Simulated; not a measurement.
Species: Tl2+. Configuration: [Xe] 4f14 5d10 6s1.

Calculated with a radial shooting solver on a logarithmic mesh with Libxc functionals: Dirac Kohn-Sham, BLYP, spin-unpolarised, spherical densities, point nucleus; speed of light set to 205.554 atomic units (1.5 times the physical value, a model run).

Energy parts (eV):
part                       energy
total                  -530389.18
kinetic                 561235.34
electron-nucleus      -1289506.41
Hartree                 207852.40
exchange-correlation     -9970.51

Orbitals (lengths in bohr, moments of r in powers of bohr):
\begin{tabular}{lrrr}
orbital & occ. & eigenvalue (eV) & <r^4> \\ \hline
1s1/2 & 2 & -80367.62 & 4.701e-07 \\
2s1/2 & 2 & -13835.82 & 0.00007208 \\
2p1/2 & 2 & -13303.64 & 0.00004407 \\
2p3/2 & 4 & -12507.42 & 0.00005308 \\
3s1/2 & 2 & -3301.999 & 0.002500 \\
3p1/2 & 2 & -3054.507 & 0.002190 \\
3p3/2 & 4 & -2879.118 & 0.002510 \\
3d3/2 & 4 & -2439.025 & 0.001655 \\
3d5/2 & 6 & -2395.904 & 0.001731 \\
4s1/2 & 2 & -739.3941 & 0.05470 \\
4p1/2 & 2 & -631.9147 & 0.05829 \\
4p3/2 & 4 & -589.7050 & 0.06653 \\
4d3/2 & 4 & -400.9730 & 0.07737 \\
4d5/2 & 6 & -391.8554 & 0.08076 \\
4f5/2 & 6 & -141.9378 & 0.1267 \\
4f7/2 & 8 & -139.8126 & 0.1298 \\
5s1/2 & 2 & -131.1008 & 1.377 \\
5p1/2 & 2 & -95.4388 & 1.932 \\
5p3/2 & 4 & -87.8284 & 2.263 \\
5d3/2 & 4 & -34.5956 & 7.517 \\
5d5/2 & 6 & -33.5841 & 8.041 \\
6s1/2 & 1 & -23.3305 & 65.97 \\
\end{tabular}

The highest occupied level is 6s1/2 at -23.331 eV. The density falls to 0.001 e/bohr^3 at r = 3.69 bohr.

The calculation behind this needed 0.27 s of wall time on one thread (processor not recorded).
